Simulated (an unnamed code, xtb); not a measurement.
One start relaxed at several levels (xtb for GFN2-xTB, else the unnamed code in def2-TZVP; the unnamed code runs restricted): C2H8FSi2 (charge +1), drawn as C[SiH+][SiH2]CF.

```xyz
13

C     -0.3219     1.7418    -1.4956
Si     0.8643     0.5598    -0.6709
Si    -0.2706    -1.1668     0.1754
C     -0.2120    -1.5083     2.0090
F     -0.9733     1.0967    -2.5293
H     -1.0661     2.0965    -0.7533
H      0.2413     2.6085    -1.8978
H      1.5712     1.2551     0.4148
H      1.8378     0.0717    -1.6588
H     -1.0695    -2.0273    -0.7093
H      0.4345    -0.7553     2.5047
H      0.2017    -2.5229     2.1824
H     -1.2372    -1.4495     2.4283
```
Charge +1, spin multiplicity 1.

Bonds are judged by distance (1.2 times the sum of covalent radii, 1.32 for bridging hydrogen, 1.5 where pieces are held stiffly; atoms across a flat four-ring of two O, N, S or halogen bridges, and doubly bridged s-block atoms, are not joined).

```
level       first stationary point  lowering from it (kcal/mol)  final structure  point group  C–F bonds (Å)  C–Si bonds (Å)  F–Si bonds (Å)  lowest mode (cm⁻¹)  rough cost (core-s, shared machine)
----------  ----------------------  ---------------------------  ---------------  -----------  -------------  --------------  --------------  ------------------  -----------------------------------
GFN2-xTB                   minimum                          0.0       same bonds           C1          1.399  1.885 to 1.940               -                  52                                    -
PBE-D3(BJ)                 minimum                          0.0                …           C1              …               …               …                  75                                  400
```

Estimate the withheld PBE-D3(BJ) entries.


- PBE-D3(BJ), final structure: C[Si@H]1[F+]C[SiH2]1
- PBE-D3(BJ), C–F bonds (Å): 1.569
- PBE-D3(BJ), C–Si bonds (Å): 1.841 to 1.935
- PBE-D3(BJ), F–Si bonds (Å): 1.886

GFN2-xTB: Another start of this set ends 52.3 kcal/mol lower at this level (C1C[SiH2][F+][SiH2]1; C2).
PBE-D3(BJ): Another start of this set ends 51.7 kcal/mol lower at this level (bonds 5 C–H, 3 C–Si, 1 F–Si, 4 H–Si, 1 Si–Si; C1).
